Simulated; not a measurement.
C2H7ClO2Si2 (`C=C[Si@@H](O)[Si@H](O)Cl`). The species carries charge 0 and has multiplicity 1. Geometry: relaxed with PBE0-D4/def2-TZVP. It is one conformer, not always the lowest.

```xyz
14

C    -0.126    2.032    1.110
C    -0.429    1.743   -0.153
Si   -0.520    0.005   -0.803
O     0.655   -0.312   -1.940
Si    0.062   -1.629    0.780
O     1.647   -1.965    0.525
Cl   -1.126   -3.283    0.423
H     0.102    1.260    1.839
H    -0.093    3.054    1.480
H    -0.647    2.572   -0.826
H    -1.861   -0.209   -1.419
H     0.476   -0.098   -2.857
H    -0.082   -1.333    2.223
H     1.942   -1.835   -0.382
```

Problem. What is the dipole moment at ωB97M-V/def2-TZVPP? (Estimate.)

Solution. The program gave: 3.41 D, with components (-0.12, 2.89, -1.81) D in this frame, pointing from negative to positive charge.

Problem. And with PBE, r2SCAN, B3LYP? (An estimate is asked.)

Solution. The program gave: PBE 3.26 D, r2SCAN 3.35 D, B3LYP 3.39 D.

Problem. Give the Mulliken charges with ωB97M-V, r2SCAN, B3LYP in def2-TZVPP. (An estimate is asked.)

Solution. Computed: 
```tsv
atom	ωB97M-V	r2SCAN	B3LYP
C1	-0.18	-0.11	-0.18
C2	-0.23	-0.22	-0.20
Si3	0.37	0.45	0.42
O4	-0.40	-0.44	-0.42
Si5	0.42	0.52	0.51
O6	-0.37	-0.40	-0.38
Cl7	-0.22	-0.26	-0.26
H8	0.09	0.08	0.09
H9	0.11	0.08	0.11
H10	0.09	0.07	0.09
H11	-0.04	-0.10	-0.09
H12	0.17	0.20	0.18
H13	-0.03	-0.09	-0.08
H14	0.20	0.22	0.20
```

B3LYP here is the variant with VWN-RPA as its local correlation; programs differ in this.

Wall-clock times of runs on this molecule (14 atoms): PBE0-D4/def2-TZVPP single point, 3.3 s; wB97M-V/def2-TZVPP single point, 3.8 s; PBE0-D4/def2-TZVP relaxation, 69 s. They ran on one NVIDIA H100 GPU, with 2 threads of AMD EPYC 7R13. The hosts and some GPUs were shared, and the program was a development build.
